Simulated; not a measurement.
Input:

Input:
```yaml
crystal:
  periodic: [false, false, false]
  atoms:
    - {symbol: C, position_ang: [-1.43119012, 0.04616136, 0.29601385]}
    - {symbol: C, position_ang: [-0.26398690, 0.33327274, -0.64274617]}
    - {symbol: C, position_ang: [1.05235227, -0.06931848, -0.11434351]}
    - {symbol: O, position_ang: [1.20642998, -0.59780389, 1.04314443]}
    - {symbol: O, position_ang: [2.07992877, 0.11652810, -0.83791225]}
    - {symbol: H, position_ang: [-1.34349144, 0.59704645, 1.23116091]}
    - {symbol: H, position_ang: [-1.53485439, -1.01858148, 0.49786249]}
    - {symbol: H, position_ang: [-2.35385008, 0.37050671, -0.17689710]}
    - {symbol: H, position_ang: [-0.40566270, -0.16322523, -1.61033490]}
    - {symbol: H, position_ang: [-0.21417305, 1.40099858, -0.89000820]}
    - {symbol: H, position_ang: [2.93750062, -0.16190475, -0.45373905]}
    - {symbol: H, position_ang: [0.38799744, -0.72319826, 1.56638508]}
basis:
  gaussian:
    orbitals: def2-TZVP
hamiltonian:
  xc: b3lyp
  dispersion: d3bj
total_charge: 1
relax: {f_tol: 0.002, max_steps: 150}
```

**Question.** Which total energy does the run end on?

**Answer.** -268.84780 Eh (B3LYP-D3(BJ)/def2-TZVP). The basis has 197 functions. The run takes very roughly 80 core-seconds.
